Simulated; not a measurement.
Tm IV, configuration [Xe] 4f12 (the NIST ground configuration).

All-electron calculation, Dirac Kohn-Sham, exchange-only PBE, spin-unpolarised, spherical densities, finite nucleus; open shells are shared between the two j in proportion to 2j + 1; Fermi nuclear charge, rms radius 5.2256 fm. Program: a radial shooting solver on a logarithmic mesh with Libxc functionals.

Energy parts (hartree):
total: -13575.1007
kinetic: 15032.3659
electron-nucleus: -33574.5485
Hartree: 5248.9286
exchange: -281.8466

Orbitals (lengths in bohr, moments of r in powers of bohr; <r^-3> diverges for s and p1/2; r(max) is where P^2 peaks; r(90%) holds 90 % of the orbital's charge):
| orbital | occ. | eigenvalue (hartree) | r(max) | <r^-3> | <1/r> | r(90%) |
|---|---|---|---|---|---|---|
| 1s1/2 | 2 | -2176.891 | 0.01261 | - | 79.07 | 0.0363 |
| 2s1/2 | 2 | -368.0631 | 0.07208 | - | 19.05 | 0.131 |
| 2p1/2 | 2 | -350.9216 | 0.05403 | - | 19.03 | 0.116 |
| 2p3/2 | 4 | -314.9001 | 0.06035 | 12820 | 16.42 | 0.126 |
| 3s1/2 | 2 | -83.64812 | 0.2035 | - | 6.978 | 0.324 |
| 3p1/2 | 2 | -76.09547 | 0.1912 | - | 6.895 | 0.316 |
| 3p3/2 | 4 | -68.49038 | 0.2043 | 2813 | 6.227 | 0.335 |
| 3d3/2 | 4 | -55.58862 | 0.1611 | 480.3 | 6.114 | 0.308 |
| 3d5/2 | 6 | -53.92654 | 0.1648 | 418.0 | 5.951 | 0.313 |
| 4s1/2 | 2 | -17.42819 | 0.4646 | - | 2.922 | 0.715 |
| 4p1/2 | 2 | -14.38867 | 0.4663 | - | 2.813 | 0.736 |
| 4p3/2 | 4 | -12.66707 | 0.4943 | 637.1 | 2.582 | 0.782 |
| 4d3/2 | 4 | -7.66152 | 0.4958 | 93.53 | 2.362 | 0.848 |
| 4d5/2 | 6 | -7.34750 | 0.5048 | 79.91 | 2.305 | 0.864 |
| 4f5/2 | 5.14286 | -1.28646 | 0.4899 | 12.43 | 1.762 | 1.27 |
| 4f7/2 | 6.85714 | -1.23970 | 0.4951 | 11.87 | 1.736 | 1.30 |
| 5s1/2 | 2 | -3.02603 | 1.083 | - | 1.105 | 1.74 |
| 5p1/2 | 2 | -2.18082 | 1.175 | - | 0.9794 | 1.97 |
| 5p3/2 | 4 | -1.95204 | 1.259 | 83.24 | 0.9002 | 2.12 |

The highest occupied level is 4f7/2 at -33.734 eV. Summed over all electrons, <r^2> = 33.01 bohr^2, which gives a Langevin (diamagnetic) susceptibility term of -26.1 x 10^-6 cm^3/mol. The density falls to 0.001 e/bohr^3 at r = 3.13 bohr. For comparison, the ionisation energy in NIST's Atomic Spectra Database is 42.41 eV (semi-empirical). In exact Kohn-Sham theory the highest level is minus the ionisation energy, but local and semilocal functionals leave it too shallow, through self-interaction and a potential that decays too fast; potentials with the right tail come closer. The electron density at the nucleus is 9.497e+05 e/bohr^3.

Beside tabulated values, note that spin-unpolarised runs miss the spin-polarisation part of the exchange energy of open shells.

The run behind this took 0.16 s on one thread (processor not recorded).
